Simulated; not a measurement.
Species: CH3S, charge 0, doublet. CH3S (SMILES [CH2]S, doublet).
wB97X-D3(BJ)/def2-SVP geometry:
```xyz
5

C     -0.8217     0.1786     0.7657
S      0.4735    -0.0594    -0.3446
H     -0.5880     0.7086     1.6901
H     -1.8452    -0.1082     0.5237
H     -0.2130    -0.7220    -1.2946
```
Charge 0, spin multiplicity 2.

Hartree-Fock and CCSD(T) correlation energies in hartree. Open shells are spin-unrestricted; no spin-orbit coupling. Cores are frozen in correlated methods. No relativity.

```json
[
 {"basis": "cc-pV(T+d)Z", "X": "3", "E(HF)": "-437.13102", "E(corr, CCSD(T))": "-0.37849"},
 {"basis": "cc-pV(Q+d)Z", "X": "4", "E(HF)": "-437.13758", "E(corr, CCSD(T))": "-0.40198"},
 {"basis": "cc-pV(5+d)Z", "X": "5", "E(HF)": "-437.13901", "E(corr, CCSD(T))": "withheld"}
]
```

**Question.** Fit E(corr) = E∞ + A/X³ to X = 3 and 4, predict X = 5, and compare with the run.

**Answer.** A = (-0.37849 - (-0.40198))/(1/27 - 1/64) = 1.0970; E∞ = -0.40198 - A/64 = -0.41912; at X = 5, E∞ + A/125 = -0.41034. The run gave -0.40975, 0.59 mEh above the prediction. The same form on X = 4 and 5 gives E∞ = -0.41790, 1.22 mEh above the first estimate.
